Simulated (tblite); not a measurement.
C₆H₆F₂N (doublet state).
SMILES with atom numbers: `[NH2:1][C:2]1=[C:3]([F:4])[CH2:5][CH:6][C:7]([F:8])=[CH:9]1` (hydrogens: H10, H11 on N1; H12, H13 on C5; H14 on C6; H15 on C9)
Bond orders are those of one Lewis drawing.

Computed with GFN2-xTB (tblite), gas phase: L-BFGS steps from a force-field or distance-geometry start until the largest atomic force falls under 0.01 eV/Å.

Step 29: E = -768.1450 eV
```
atom  x, y, z in Å  |  force x, y, z in eV/Å
N1      2.4005   -0.0951   -0.2196   -0.026   0.005  -0.042
C2      1.0300    0.0130   -0.1381   -0.036  -0.002  -0.027
C3      0.2358   -1.0882    0.0544   -0.021  -0.019  -0.040
F4      0.8060   -2.3263    0.0418    0.007  -0.017   0.025
C5     -1.2388   -1.0784    0.2243    0.004   0.028  -0.014
C6     -1.7769    0.3074    0.2988   -0.022  -0.015   0.070
C7     -0.9621    1.3725    0.1033   -0.010  -0.030   0.047
F8     -1.4885    2.6169    0.1949    0.012  -0.025  -0.095
C9      0.4074    1.2783   -0.1673   -0.010   0.020   0.079
H10     2.8859    0.6734   -0.6500    0.001   0.019  -0.009
H11     2.7531   -1.0079   -0.4557    0.039  -0.040   0.004
H12    -1.5168   -1.6476    1.1270    0.027   0.035  -0.074
H13    -1.7038   -1.6243   -0.6171   -0.016   0.016   0.079
H14    -2.8203    0.4472    0.5301    0.027  -0.018  -0.045
H15     0.9841    2.1672   -0.3485    0.025   0.043   0.043
```

Step 30: E = -768.1466 eV
```
atom  x, y, z in Å  |  force x, y, z in eV/Å
N1      2.3988   -0.0959   -0.2288   -0.024   0.020  -0.022
C2      1.0289    0.0118   -0.1384   -0.015   0.010  -0.048
C3      0.2342   -1.0895    0.0556    0.042   0.038  -0.060
F4      0.8073   -2.3256    0.0441   -0.001  -0.048   0.024
C5     -1.2392   -1.0775    0.2251    0.007   0.011  -0.014
C6     -1.7767    0.3080    0.2965   -0.037  -0.021   0.089
C7     -0.9621    1.3734    0.1032   -0.006  -0.047   0.022
F8     -1.4914    2.6167    0.1879    0.023  -0.015  -0.080
C9      0.4075    1.2778   -0.1661   -0.017   0.026   0.104
H10     2.8879    0.6761   -0.6506   -0.035  -0.030   0.005
H11     2.7540   -1.0096   -0.4571    0.034  -0.019  -0.004
H12    -1.5158   -1.6472    1.1267    0.008   0.031  -0.037
H13    -1.7045   -1.6250   -0.6140   -0.027   0.009   0.051
H14    -2.8197    0.4475    0.5291    0.017  -0.016  -0.051
H15     0.9865    2.1672   -0.3351    0.032   0.049   0.020
```

Step 31: E = -768.1481 eV
```
atom  x, y, z in Å  |  force x, y, z in eV/Å
N1      2.3970   -0.0964   -0.2369    0.012  -0.045  -0.022
C2      1.0278    0.0111   -0.1391    0.021   0.025  -0.058
C3      0.2337   -1.0906    0.0562    0.068   0.059  -0.066
F4      0.8083   -2.3261    0.0475   -0.012  -0.046   0.018
C5     -1.2390   -1.0765    0.2261    0.010  -0.008  -0.006
C6     -1.7769    0.3081    0.2966   -0.039  -0.006   0.078
C7     -0.9621    1.3736    0.1047   -0.001  -0.049  -0.003
F8     -1.4934    2.6162    0.1812    0.024  -0.002  -0.061
C9      0.4079    1.2783   -0.1627   -0.020   0.017   0.115
H10     2.8889    0.6787   -0.6510   -0.058  -0.060   0.011
H11     2.7555   -1.0119   -0.4615   -0.003   0.072   0.009
H12    -1.5149   -1.6458    1.1265   -0.003   0.015   0.010
H13    -1.7055   -1.6260   -0.6098   -0.037   0.004   0.016
H14    -2.8210    0.4474    0.5236    0.016  -0.016  -0.048
H15     0.9893    2.1680   -0.3230    0.023   0.040   0.007
```

Question: Estimate the geometry and energy of step 32. (The exact step hangs on the optimiser's Hessian estimate; all steps are aligned on step 31, rigid shifts and turns removed.)

Answer: E = -768.1498 eV, largest force 0.109 eV/Å
```
atom  x, y, z in Å  |  force x, y, z in eV/Å
N1      2.3951   -0.0976   -0.2462    0.031  -0.047  -0.005
C2      1.0272    0.0108   -0.1409    0.037   0.021  -0.049
C3      0.2340   -1.0912    0.0555    0.065   0.061  -0.063
F4      0.8089   -2.3273    0.0514   -0.023  -0.024   0.007
C5     -1.2383   -1.0755    0.2272    0.010  -0.020   0.006
C6     -1.7773    0.3080    0.2986   -0.020  -0.002   0.042
C7     -0.9623    1.3731    0.1064    0.005  -0.023  -0.020
F8     -1.4951    2.6155    0.1726    0.019   0.007  -0.039
C9      0.4083    1.2792   -0.1571    0.007   0.004   0.104
H10     2.8893    0.6806   -0.6513   -0.060  -0.069   0.008
H11     2.7572   -1.0132   -0.4660   -0.021   0.095   0.007
H12    -1.5136   -1.6443    1.1263   -0.007  -0.006   0.058
H13    -1.7076   -1.6265   -0.6049   -0.041   0.000  -0.020
H14    -2.8229    0.4470    0.5163    0.001  -0.016  -0.037
H15     0.9926    2.1693   -0.3098   -0.002   0.018   0.000
```

The energy changes by -0.0016 eV. The first-order estimate −F·Δx gives -0.0022 eV and the mean of the old and new forces, exact on a quadratic surface, -0.0016 eV. The step makes an angle of 69° with the force vector and moves no atom by more than 0.014 Å.

The cost below is that of the whole relaxation. The run took 0.38 s wall on Arm Neoverse V1, one thread (shared host).
